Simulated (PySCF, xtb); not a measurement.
CH4OSe2, SMILES CO[Se][SeH]. One conformer was computed; it need not be the lowest.

Harmonic wavenumbers (cm⁻¹) from GFN2-xTB in xtb at its own minimum, in rising order: 70, 139, 202, 255, 262, 294, 502, 652, 1022, 1130, 1133, 1403, 1463, 1474, 1899, 2910, 2944, 2995.

What does ωB97X-D3(BJ)/def2-SVP (PySCF 2.14.0) give at its own minimum? (The exact figures need the calculation; the answer reports its results.)

92, 155, 236, 311, 315, 365, 630, 771, 1117, 1179, 1196, 1459, 1468, 1490, 2462, 3028, 3113, 3165. Paired by order, the mean absolute difference is 100 cm⁻¹ and the zero-point energies are 29.7 and 32.2 kcal/mol.
